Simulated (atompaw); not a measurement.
**Co (Z = 27) PAW (atompaw): all-electron and pseudo phase curves**

```
Element                 : cobalt (Co)
Generator               : atompaw 4.2.0.5
Type                    : PAW
Functional              : PBE
Relativity              : scalar-relativistic
Frozen core             : [Ar]
Valence charge          : 9
Reference configuration : 3d7 4s1.5 4p0.5
Partial waves           : 4s (bound): rc 2.30 bohr; 4s channel at 1.65 Ry: rc 2.30 bohr; 4p (bound): rc 2.40 bohr; 4p channel at 0.2 Ry: rc 2.40 bohr; 3d (bound): rc 1.00 bohr; 3d channel at -0.3 Ry: rc 1.00 bohr
Local potential         : troulliermartins scheme with l = 3 at 0 Ry, radius 1.75 bohr
Core correction         : smooth core density matched at 2.10 bohr
Augmentation charge     : besselshape compensation charge, radius 1.90 bohr; PAW radius 2.40 bohr; waves and projectors: custom polynom2 7 10 vanderbiltortho
```

The phase is arctan(r·u′/u) with u = r·R(r), unwrapped; energies in Ry, scanned from -3 to 5 Ry. A pole is an energy at which the radial function vanishes at the test radius. The pseudo phase is shifted by a multiple of π to meet the all-electron one at the reference energy, and phase errors are pseudo minus all-electron; the curves can meet again beyond the range given. Levels narrower than the energy grid can be missing from the lists of poles.

```csv
channel,radius (bohr),reference energy (Ry),"poles, all-electron","poles, pseudo",unbroken range about the reference energy with phases within 0.05 rad,phase error 1 Ry above the reference energy (rad)
s,2.41,-0.45,1.83,1.83,the whole range,-0.000
p,2.41,-0.13,2.93,"2.77, 4.85",below 3.3,-0.000
d,2.41,-0.67,"-0.53, 4.82","-0.53, 4.83",the whole range,+0.000
```

A Bessel basis up to 400 Ry misses an occupied level by 0.44 Ry, so cutoffs were not judged. Note: ghost state, extra bound levels that the all-electron valence spectrum of the same l lacks: s at -161.2 eV (other channels not judged).

Phases in the p channel:

```json
{"E (Ry)": "-3.00", "all-electron": "1.314", "pseudo": "1.312"}
{"E (Ry)": "-2.52", "all-electron": "1.286", "pseudo": "1.284"}
{"E (Ry)": "-2.04", "all-electron": "1.248", "pseudo": "1.247"}
{"E (Ry)": "-1.56", "all-electron": "1.193", "pseudo": "1.193"}
{"E (Ry)": "-1.08", "all-electron": "1.106", "pseudo": "1.106"}
{"E (Ry)": "-0.60", "all-electron": "0.947", "pseudo": "0.947"}
{"E (Ry)": "-0.12", "all-electron": "0.584", "pseudo": "0.584"}
{"E (Ry)": "0.36", "all-electron": "-0.242", "pseudo": "-0.242"}
{"E (Ry)": "0.84", "all-electron": "-0.969", "pseudo": "-0.970"}
{"E (Ry)": "1.32", "all-electron": "-1.270", "pseudo": "-1.272"}
{"E (Ry)": "1.80", "all-electron": "-1.413", "pseudo": "-1.416"}
{"E (Ry)": "2.28", "all-electron": "-1.496", "pseudo": "-1.503"}
{"E (Ry)": "2.76", "all-electron": "-1.554", "pseudo": "-1.569"}
{"E (Ry)": "3.24", "all-electron": "-1.599", "pseudo": "-1.639"}
{"E (Ry)": "3.72", "all-electron": "-1.639", "pseudo": "-1.794"}
{"E (Ry)": "4.20", "all-electron": "-1.679", "pseudo": "-4.395"}
{"E (Ry)": "4.68", "all-electron": "-1.722", "pseudo": "-4.683"}
```

The atompaw run behind this took 11 s on one thread (processor not recorded).
